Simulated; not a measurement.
## A barrier at the coupled-cluster level

Start structure (CH$_{6}$AlCl$_{2}$N, closed shell), relaxed at PBE0-D4/def2-TZVP:

Al1  (-0.462, -0.619, -0.151)
C2  (1.161, -0.861, 0.891)
Cl3  (-0.493, -1.412, -2.137)
Cl4  (-2.332, -0.777, 0.874)
H5  (0.203, 1.906, -0.257)
N6  (-0.563, 1.354, -0.629)
H7  (2.058, -0.581, 0.329)
H8  (1.146, -0.281, 1.819)
H9  (1.281, -1.911, 1.175)
H10  (-0.565, 1.449, -1.641)
H11  (-1.435, 1.735, -0.272)
(Å)

The step: CH₃AlCl₂ ([CH3][Al]([Cl])[Cl]) + NH₃ → AlNH₂Cl₂ ([NH2][Al]([Cl])[Cl]) + CH₄; bonds formed: C2–H5; dative contacts that become bonds: Al1–N6; bonds broken: Al1–C2, H5–N6. Program: an electronic-structure code. Basis: def2-TZVPP and def2-QZVPP. Cores are frozen in the correlated methods. Extrapolation: Hartree–Fock as exp(−7.88 √X), correlation as X^−2.97. Energies below are by CCSD(T) at an estimated basis limit (MP2 extrapolated from triple and quadruple zeta, plus CCSD(T) − MP2 in triple zeta).

Problem. What are the electronic barrier and the energy of the step, from the start structure to the end structure? (To be estimated.)

Solution. Computed: Barrier 164.7 kJ/mol; step energy 42.2 kJ/mol (uphill); reverse barrier, their difference, 122.5 kJ/mol. Barrier and step energy count from the start structure, the reverse barrier from the end structure.

The saddle point: One imaginary mode of 1422i cm⁻¹.
```
  pair  start (Å)  saddle (Å)  end (Å)
Al1–N6       2.03        1.87     1.75
 C2–H5       3.15        1.41     1.09
Al1–C2       1.94        2.13     3.16
 H5–N6       1.01        1.37     2.88
```

Zero-point energy (harmonic, PBE0-D4): ZPE is 204.3 kJ/mol at the start and 190.1 kJ/mol at the saddle, so the barrier goes from 164.7 to 150.4 kJ/mol.

T1 diagnostic: at most 0.010. The start structure is not quite a true minimum (one mode of 74i cm⁻¹).

The step is the kind of exchange with an N–H group that builds nitride films in atomic layer and chemical vapour deposition.

Labels in which every atom is bracketed show which atoms are joined, not bond orders.

For scale, one of the runs: CCSD(T)/def2-TZVPP, 272 basis functions, launched by `dft run in.yaml --threads 8 --pin off --events-out ev --progress --plain --max-ram 19148MiB`. Time: 120 s of wall clock on 8 CPU threads of an Arm Neoverse V1; the host was shared. Peak host memory: 6.7 GiB.
